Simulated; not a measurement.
Problem. Valence configurations of Ac III (all share [Rn]). Method: scalar-relativistic Kohn-Sham, PBE, spin-polarised, spherical densities, finite nucleus; open shells are filled with parallel spins first (spin-orbit coupling, left out, can overturn this in heavy ions); Fermi nuclear charge, rms radius 5.6697 fm; computed with a radial shooting solver on a logarithmic mesh with Libxc functionals. Order these by energy: 6d1; 6d0.5 7s0.5; 7s1; 5f0.5 7p0.5; 7p1; 5f0.5 7s0.5; 7s0.5 7p0.5; 5f1.

Solution. From the lowest, in eV above it: 7s1 0.000; 6d0.5 7s0.5 0.214; 6d1 0.447; 5f0.5 7s0.5 0.925; 7s0.5 7p0.5 2.239; 5f1 2.325; 5f0.5 7p0.5 3.046; 7p1 4.448. NIST lists [Rn] 7s1 as the ground configuration; this level of theory agrees among the configurations tried. The energies are those of spherical high-spin densities, not of single terms.

Time and hardware: 8 timed runs behind this needed 0.34 to 0.4 s of wall time each (median 0.36 s), on one thread (processor not recorded).
